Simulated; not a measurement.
Reaction (substitution at a C–Si bond): `[SiH3]CCS` + silanol → `[SiH3]OCCS` + SiH₄

Isolated molecules relaxed with PBE0-D4/def2-TZVP; ΔE leaves out vibrations. CBS: MP2 limit from def2 TZ/QZ plus the TZ coupled-cluster correction, frozen cores. This one scheme is used for every species. Functionals use def2-TZVPP. Each species was taken in one conformer, which may not be the lowest.

CCSD(T)/CBS gives +72.3 kJ/mol.

(1) Another level gave +71.1 kJ/mol. Which?
A. CAM-B3LYP-D4/def2-TZVPP
B. r2SCAN0-D4/def2-TZVPP
C. HF/def2-TZVPP
D. CCSD/def2-TZVPP

(2) What do rigid-rotor, harmonic-oscillator terms from PBE0-D4/def2-TZVP frequencies (298.15 K, 1 bar) make of the CCSD(T)/CBS value? (An estimate is asked.)

Largest T1 diagnostic among the species: 0.011.

Results:

(1) B. r2SCAN0-D4 71.1, CAM-B3LYP-D4 62.0, HF/def2-TZVPP 54.8, CCSD/def2-TZVPP 66.9 kJ/mol.

(2) The calculation gave: ΔZPE = -4.5 kJ/mol, ΔH = +68.5 kJ/mol, ΔS = -20 J/(mol·K), ΔG = +74.3 kJ/mol. Modes under 50 cm⁻¹ make the entropy rough.

At CCSD(T), def2-SVP lies −24.7 kJ/mol from the extrapolated value and def2-TZVPP −4.5 kJ/mol. In def2-TZVPP, CCSD(T) changes the Hartree–Fock value by +13.0 kJ/mol (the triples alone add +0.8 kJ/mol) and MP2 changes it by +20.6 kJ/mol. Leaving LDA and LC-ωPBE aside and taking each functional with its dispersion term where it has one, the values, not all of them listed here, spread over 10.8 kJ/mol, from CAM-B3LYP-D4 to PBE-QIDH.

CCSD(T)/CBS has its own doubt, a few kJ/mol and more with outer-core shells, so smaller differences from it don't rank the levels.

Wall times of runs on species here (5 to 13 atoms): CCSD(T)/def2-SVP single point (4 runs), 0.15 to 9.6 s each on 2 to 4 threads; B3LYP-D4/def2-TZVPP single point (4 runs), 0.65 to 8 s each on 2 to 4 threads; LC-wPBE/def2-TZVPP single point (2 runs), 2.1 to 4.1 s each on 4 threads; PBE0-D4/def2-TZVP vibrational analysis (4 runs), 9 s to 4.7 min each on 2 to 4 threads. The processor was Arm Neoverse V2 (where recorded). Some hosts were shared, so the times are rough. The program was a development build.
